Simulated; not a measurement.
All-electron atom: Rh+ in [Ar] 3d10 4p6 4d8 4f2 (not the ground configuration).

Calculated with a radial shooting solver on a logarithmic mesh with Libxc functionals: scalar-relativistic Kohn-Sham, TASK exchange with Perdew-Wang LDA correlation, spin-polarised, spherical densities, finite nucleus; open shells are filled with parallel spins first (spin-orbit coupling, left out, can overturn this in heavy ions); meta-GGA in the generalised Kohn-Sham scheme; Fermi nuclear charge, rms radius 4.4945 fm.

Energy parts (eV):
total: -129954.527
kinetic: 134556.120
electron-nucleus: -312367.364
Hartree: 51562.793
exchange-correlation: -3706.075

Orbitals (lengths in bohr, moments of r in powers of bohr):
| orbital | occ. | eigenvalue (eV) | <r^4> |
|---|---|---|---|
| 1s down | 1 | -23125.63 | 5.396e-06 |
| 1s up | 1 | -23125.63 | 5.396e-06 |
| 2s up | 1 | -3401.274 | 0.0009760 |
| 2s down | 1 | -3400.686 | 0.0009759 |
| 2p up | 3 | -3050.867 | 0.0006992 |
| 2p down | 3 | -3050.423 | 0.0006990 |
| 3s up | 1 | -643.3393 | 0.04696 |
| 3s down | 1 | -643.0702 | 0.04691 |
| 3p up | 3 | -527.3432 | 0.05068 |
| 3p down | 3 | -527.0202 | 0.05057 |
| 3d up | 5 | -341.2692 | 0.05068 |
| 3d down | 5 | -340.7225 | 0.05048 |
| 4p up | 3 | -84.4242 | 2.523 |
| 4p down | 3 | -82.1841 | 2.537 |
| 4d up | 5 | -34.6099 | 6.817 |
| 4d down | 3 | -32.2449 | 7.211 |
| 4f up | 2 | -2.6757 | 4694 |

The highest occupied level is 4f up at -2.676 eV. Summed over all electrons, <r^2> = 138.4 bohr^2, which gives a Langevin (diamagnetic) susceptibility term of -110 x 10^-6 cm^3/mol. The density falls to 0.001 e/bohr^3 at r = 3.71 bohr.

Cost: the run behind this took 0.23 s (wall time) on one thread (processor not recorded).
